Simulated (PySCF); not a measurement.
Someone meant to run CCSD/3-21G (PySCF) on C2H3O (SMILES [CH2-]C=O), charge -1, singlet, geometry from GFN2-xTB.

Input for PySCF:
```python
from pyscf import gto, scf, cc

mol = gto.M(
    atom='''
O     1.14119970    0.27275617   -0.37828883
C     0.01399973    0.30902939    0.19007090
H    -0.19132679    1.20747699    0.86167798
C    -1.01879722   -0.56413534    0.13347947
H    -1.93523585   -0.39299447    0.68579554
H    -0.97425000   -1.46589618   -0.46246509
''',
    basis='3-21g',
    charge=0,
    verbose=4,
)

mf = scf.RHF(mol)
mf.kernel()

mycc = cc.CCSD(mf)
mycc.kernel()
print('E(CCSD) = %.10f' % mycc.e_tot)
```

What the program printed (banner, timings and long lists left out):

```
Traceback (most recent call last):
  File "input.py", line 3, in <module>
  File "site-packages/pyscf/gto/mole.py", line 119, in M
  File "site-packages/pyscf/gto/mole.py", line 2604, in build
  File "site-packages/pyscf/gto/mole.py", line 2392, in nelec
RuntimeError: Electron number 23 and spin 0 are not consistent
Note mol.spin = 2S = Nalpha - Nbeta, not 2S+1
```

Q: What went wrong, and how is it mended?

A: The charge was typed as 0. The program stops before any SCF cycle: `RuntimeError: Electron number 23 and spin 0 are not consistent`. Mend: charge=-1.
```diff
     basis='3-21g',
-    charge=0,
+    charge=-1,
 )
```
The mended run converges to -151.74060 Eh.
